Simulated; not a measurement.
`CB(C)[SiH3]` + `O=CO` → `CB(C)OC=O` + SiH₄ at 500 K and 1 bar (cleavage of the B–Si bond).

Calculated with an electronic-structure code (gas phase, PBE0-D4/def2-TZVP geometries, no zero-point term in ΔE). CBS: MP2 limit from def2 TZ/QZ plus the TZ coupled-cluster correction, frozen cores. This one scheme is used for every species. One conformer a species, not always the lowest.

```json
{"species": "`CB(C)[SiH3]`", "CCSD(T)/CBS energy (Eh)": "-395.38582", "H − E (kJ/mol)": "315.6", "S (J/(mol·K))": "429.1"}
{"species": "`O=CO`", "CCSD(T)/CBS energy (Eh)": "-189.60296", "H − E (kJ/mol)": "110.7", "S (J/(mol·K))": "274.8"}
{"species": "`CB(C)OC=O`", "CCSD(T)/CBS energy (Eh)": "-293.57625", "H − E (kJ/mol)": "318.4", "S (J/(mol·K))": "433.8"}
{"species": "SiH₄", "CCSD(T)/CBS energy (Eh)": "-291.46306", "H − E (kJ/mol)": "102.4", "S (J/(mol·K))": "230.9"}
```

H − E and S are ideal-gas, rigid-rotor, harmonic terms from PBE0-D4/def2-TZVP, for one conformer and one mirror image of each species. 1 Eh = 2625.50 kJ/mol, R = 8.31446 J/(mol·K).

Q: By hand: ΔE, ΔH, ΔS and ΔG.

A: ΔE = (-293.57625) + (-291.46306) − (-395.38582) − (-189.60296) = -0.05053 Eh = -132.7 kJ/mol. Δ(H − E) = 318.4 + 102.4 − 315.6 − 110.7 = -5.5, so ΔH = -138.2 kJ/mol. ΔS = 433.8 + 230.9 − 429.1 − 274.8 = -39.2 J/(mol·K). ΔG = -138.2 − 500 × (-39.2)/1000 = -118.6 kJ/mol.

Q: By hand: the equilibrium constant, and the temperature at which ΔG would vanish if ΔH and ΔS stayed fixed.

A: log₁₀ K = −ΔG/(RT ln 10) = 12.4. ΔG = 0 at ΔH/ΔS = 3526 K, far beyond where these terms or the molecules hold.

ΔH outweighs TΔS. A doubt of 5 kJ/mol in ΔE shifts log₁₀ K by 0.5 here. Other conformers and mirror images would add mixing entropy, several J/(mol·K) or more a flexible species. Modes under 60 cm⁻¹, often nearly free rotors, make the harmonic entropy too high. These are equilibria of isolated gas molecules and say nothing of rates. Largest T1 diagnostic: 0.016 (customary marks: 0.02 for closed shells, 0.045 for open ones).

Wall times of runs on species here (5 to 13 atoms): PBE0-D4/def2-TZVP relaxation (4 runs), 2 to 57 s each; PBE0-D4/def2-TZVP vibrational analysis (4 runs), 9 s to 3.7 min each. They ran on 2 to 4 threads of various AMD EPYC and Arm Neoverse processors (where recorded). Some hosts were shared, so the times are rough. The program was a development build.
